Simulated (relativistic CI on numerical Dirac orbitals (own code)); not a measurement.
Inner-shell lines of Ba32+

Calculated at this level of theory: Dirac-Coulomb-Breit CI, KLI orbitals optimised for each configuration, model QED (radiative potential, 1s self-energy scaled to tabulated hydrogen-like ionisation energies), unscaled Slater integrals (own radial code, finite nucleus).

Configuration list (outside the closed core 2s2 2p6 3s2 3p6): 1s²3d⁶, 1s3d⁶4p. Levels of other configurations are missing.

The table holds the strongest lines. The upper levels have an inner-shell vacancy. Auger decay, open to those above the ionisation limit, is not computed, and radiative decays to configurations outside the model are missing too. Absolute energies can be off by a few tenths of a per cent, so close lines can change order. LS names give the leading component, which can be well under half, for lower levels too. Brackets number the levels in order of energy.

```
 E (eV)               Upper            Lower   A (s⁻¹)  gA (s⁻¹)
37691.9   1s3d⁶4p ³I°7 [58]   1s²3d⁶ ³H6 [7]  1.92e+14  2.88e+15
37693.4  1s3d⁶4p ³K°7 [124]  1s²3d⁶ ¹I6 [21]  1.94e+14  2.92e+15
37721.8   1s3d⁶4p ⁵F°5 [76]   1s²3d⁶ ⁵D4 [1]  4.34e+14  4.77e+15
37722.9  1s3d⁶4p ³I°7 [171]   1s²3d⁶ ³H6 [7]  4.37e+14  6.55e+15
37723.3  1s3d⁶4p ³G°4 [149]   1s²3d⁶ ⁵D4 [6]  3.18e+14  2.86e+15
37723.4  1s3d⁶4p ⁵F°5 [151]   1s²3d⁶ ⁵D4 [6]  4.11e+14  4.52e+15
37724.0  1s3d⁶4p ³H°6 [178]   1s²3d⁶ ³G5 [8]  2.81e+14  3.65e+15
37724.5  1s3d⁶4p ³H°5 [232]  1s²3d⁶ ³G4 [12]  4.03e+14  4.43e+15
37724.6  1s3d⁶4p ³H°6 [266]  1s²3d⁶ ³H5 [19]  4.20e+14  5.46e+15
37724.7  1s3d⁶4p ³G°5 [252]  1s²3d⁶ ³F4 [16]  3.17e+14  3.49e+15
37724.7  1s3d⁶4p ¹K°7 [289]  1s²3d⁶ ¹I6 [21]  4.35e+14  6.52e+15
37725.2  1s3d⁶4p ³H°6 [181]   1s²3d⁶ ³H6 [7]  3.96e+14  5.15e+15
37725.6  1s3d⁶4p ³G°5 [350]  1s²3d⁶ ³F4 [28]  3.73e+14  4.11e+15
37725.8  1s3d⁶4p ¹H°5 [327]  1s²3d⁶ ¹G4 [24]  3.98e+14  4.38e+15
37725.9  1s3d⁶4p ³G°5 [279]  1s²3d⁶ ³H5 [19]  2.60e+14  2.86e+15
37726.0  1s3d⁶4p ¹G°4 [328]  1s²3d⁶ ¹G4 [24]  4.01e+14  3.61e+15
37726.2  1s3d⁶4p ¹H°5 [366]  1s²3d⁶ ¹G4 [29]  3.44e+14  3.79e+15
37726.6  1s3d⁶4p ¹I°6 [300]  1s²3d⁶ ¹I6 [21]  3.84e+14  4.99e+15
37726.7  1s3d⁶4p ¹H°5 [301]  1s²3d⁶ ¹I6 [21]  3.13e+14  3.44e+15
37727.5  1s3d⁶4p ³F°4 [355]  1s²3d⁶ ³F4 [28]  4.10e+14  3.69e+15
```

Time and hardware: the calculation behind this took 0.49 s of wall time on one thread (processor not recorded).
